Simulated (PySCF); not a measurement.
**Finite-field polarisability of Po⁺ (polonium, charge +1)**

[Xe] 4f14 5d10 6s2 6p3, high-spin 4S determinant. Computed with PySCF 2.14 in x2c-TZVPPall with one added diffuse shell each of s, p, d, f type (12s8p7d4f, 99 functions), with the spin-free X2C one-electron Hamiltonian (Gaussian nucleus). Frozen: [Xe] 4f14 5d10. Energy changes in a uniform field (μhartree):

```json
{"axis": "x", "F (au)": "0.0028", "HF": "-97.778", "MP2": "-98.163", "CCSD": "-98.325", "CCSD(T)": "-98.392"}
{"axis": "x", "F (au)": "0.0056", "HF": "-391.263", "MP2": "-392.805", "CCSD": "-393.453", "CCSD(T)": "-393.723"}
{"axis": "y", "F (au)": "0.0028", "HF": "-97.778", "MP2": "-98.163", "CCSD": "-98.325", "CCSD(T)": "-98.393"}
{"axis": "y", "F (au)": "0.0056", "HF": "-391.263", "MP2": "-392.806", "CCSD": "-393.454", "CCSD(T)": "-393.724"}
```

By symmetry the remaining axis equals y.

(1) Derive α along x at CCSD(T) from the two fields.

(2) And the mean polarisability at each level?

Spin-orbit coupling is strong in this species (close to jj coupling), so the high-spin LS determinant is a model state, not a physical level.

Answers

(1) With ΔE = −αF²/2 − γF⁴/24, α = −(16 ΔE(F) − ΔE(2F))/(6F²) = 25.10 bohr³.

(2) The components xx, yy, zz at CCSD(T) are 25.10, 25.10, 25.10, the third axis being equal by symmetry to one of the two computed. Means: HF 24.94, MP2 25.04, CCSD 25.08, CCSD(T) 25.10 bohr³.
